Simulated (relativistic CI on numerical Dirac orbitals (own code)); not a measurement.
# Forbidden transitions in Rn XXVI

These numbers are calculated, not measured: Dirac-Coulomb-Breit CI, separate exchange-only KLI orbitals for each configuration, a model potential for QED, unscaled Slater integrals (own radial code, finite nucleus).

CI space (outside the closed core [Kr]): 4d10 4f14 5s, 4d10 4f14 5p, 4d10 4f13 5s2, 4d10 4f14 5d, 4d10 4f13 5s 5p, 4d10 4f14 5f, 4d10 4f14 5g, 4d10 4f13 5s 5d, 4d10 4f14 6s, 4d10 4f14 6p, 4d9 4f14 5s2, 4d10 4f13 5s 5f, 4d10 4f13 5s 6s, 4d10 4f14 6d, 4d10 4f13 5s 6p, 4d9 4f14 5s 5p, 4d10 4f14 6f, 4d10 4f14 7s, 4d10 4f13 5s 5g, 4d10 4f13 5s 6d. Double excitations out of closed p, d and f shells are left out; levels of such configurations are missing from the list, as are those of other unlisted configurations, and high levels can miss mixing partners.

```csv
λ vac (Å),Lower,Upper,Type,A (s⁻¹),log gf
70.726,4d10 4f14 5s 2S_1/2 [1],4d10 4f13 5s 5p 2D_3/2 [15],E2,5.47e+06,-4.78
154.31,4d10 4f14 5s 2S_1/2 [1],4d10 4f13 5s2 2F°_7/2 [3],E3,4.20e-01,-10.92
273.56,4d10 4f13 5s 5p 4D_7/2 [6],4d10 4f13 5s 5p 4G_11/2 [14],E2,2.87e+04,-5.41
282.23,4d10 4f13 5s 5p 4G_5/2 [10],4d10 4f13 5s 5p 4D_1/2 [19],E2,3.00e+04,-6.14
300.84,4d10 4f13 5s 5p 2G_7/2 [7],4d10 4f13 5s 5p 4G_11/2 [14],E2,8.81e+03,-5.84
302.93,4d10 4f13 5s 5p 4G_9/2 [8],4d10 4f13 5s 5p 4G_11/2 [14],E2,1.02e+04,-5.77
302.93,4d10 4f13 5s 5p 4G_9/2 [8],4d10 4f13 5s 5p 4G_11/2 [14],M1,3.91e+05,-4.19
313.12,4d10 4f13 5s 5p 2D_5/2 [11],4d10 4f13 5s 5p 4D_1/2 [19],E2,1.18e+04,-6.46
317.51,4d10 4f13 5s 5p 4F_3/2 [13],4d10 4f13 5s 5p 4D_1/2 [19],M1,3.79e+05,-4.94
1735.1,4d10 4f13 5s2 2F°_7/2 [3],4d10 4f13 5s2 2F°_5/2 [4],M1,2.94e+03,-5.10
```

Terms are leading LS components. Brackets give the number of a level in order of energy, since labels repeat. The list gives strong lines, with weight on those to low levels. Levels whose partners in the same complex of configurations lie outside the list can be far off, and so can their lines. Rates are taken at the computed energies, electric ones in the length gauge.

At this charge transitions that keep the count of f electrons are usually good to a few per cent. Levels that differ in their count of f electrons can be misplaced by several ten thousand cm⁻¹, since the correlation energy of f electrons is missing or only estimated; rates across such gaps can be off by orders of magnitude.

Problem. From the table, what is the radiative lifetime of 4d10 4f13 5s 5p 4G_11/2?

Solution. The listed rates from this level add up to about 4.38e+05 s⁻¹, 100 % of its decay; with all channels τ = 2.28e-06 s.

LS names give the leading component of a level, which can be under half, so a name can repeat, a term be missing and a line seem to break the LS rules.

Cost: the calculation behind this took 1.6 s of wall time on one thread of Intel Xeon 6975P-C (Granite Rapids). The host was shared with other jobs, which can slow a run.
